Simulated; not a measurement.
The gradient vanishes at this geometry of iminoborane (point group Cs).

```xyz
4

B      0.6817     0.4704    -0.3211
N     -0.6760     0.2642    -0.2179
H      1.3162    -0.3560     0.3129
H     -1.3219    -0.3786     0.2260
```
Charge 0, spin multiplicity 3.

Minimum or saddle, according to r2SCAN/def2-TZVP, unrestricted?

Minimum. Vibrational wavenumbers (cm⁻¹): 222, 666, 981, 1375, 2387, 3533. At this level the state lies 87.8 kcal/mol above the end found at multiplicity 1. At this point <S²> = 2.01.
